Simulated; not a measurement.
C$_{2}$H$_{5}$BFN, SMILES `CN1BC1F`. Charge 0, multiplicity 1. The geometry is a stationary point of PBE0-D4/def2-TZVP.

```xyz
10

C     1.041    0.433   -0.820
N     0.153   -0.113    0.159
B    -0.210   -0.680    1.333
C    -1.251   -0.277    0.265
F    -1.971    0.904    0.396
H     0.932   -0.098   -1.770
H     2.071    0.340   -0.476
H     0.816    1.488   -0.988
H     0.185   -1.097    2.366
H    -1.765   -0.901   -0.465
```

Q: What is the dipole moment at PBE/def2-TZVPP? (An estimate is asked.)

A: The calculation gave: 2.61 D, with components (2.12, -0.64, -1.39) D in this frame, pointing from negative to positive charge.

Q: And with r2SCAN, B3LYP, ωB97M-V? (Estimate.)

A: Computed: r2SCAN 2.63 D, B3LYP 2.64 D, ωB97M-V 2.63 D.

Q: Give the Mulliken charges with PBE, B3LYP, r2SCAN in def2-TZVPP. (An estimate is asked.)

A: the program gave:
```json
{"atom": "C1", "PBE": "-0.18", "B3LYP": "-0.16", "r2SCAN": "-0.05"}
{"atom": "N2", "PBE": "0.08", "B3LYP": "0.00", "r2SCAN": "0.02"}
{"atom": "B3", "PBE": "-0.24", "B3LYP": "-0.22", "r2SCAN": "-0.21"}
{"atom": "C4", "PBE": "0.12", "B3LYP": "0.15", "r2SCAN": "0.20"}
{"atom": "F5", "PBE": "-0.21", "B3LYP": "-0.26", "r2SCAN": "-0.25"}
{"atom": "H6", "PBE": "0.10", "B3LYP": "0.10", "r2SCAN": "0.06"}
{"atom": "H7", "PBE": "0.10", "B3LYP": "0.11", "r2SCAN": "0.07"}
{"atom": "H8", "PBE": "0.12", "B3LYP": "0.12", "r2SCAN": "0.08"}
{"atom": "H9", "PBE": "0.03", "B3LYP": "0.06", "r2SCAN": "0.03"}
{"atom": "H10", "PBE": "0.08", "B3LYP": "0.09", "r2SCAN": "0.06"}
```

B3LYP here is the variant with VWN-RPA as its local correlation; programs differ in this.

Wall times of runs on this molecule (10 atoms): PBE0-D4/def2-TZVPP single point, 9.6 s; B97M-V/def2-TZVPP single point, 24 s; wB97M-V/def2-TZVPP single point, 32 s; PBE0-D4/def2-TZVP relaxation, 82 s; PBE0-D4/def2-TZVP vibrational analysis, 9.2 min. They ran on 2 threads of AMD EPYC. The hosts were shared with other jobs. The program was a development build.
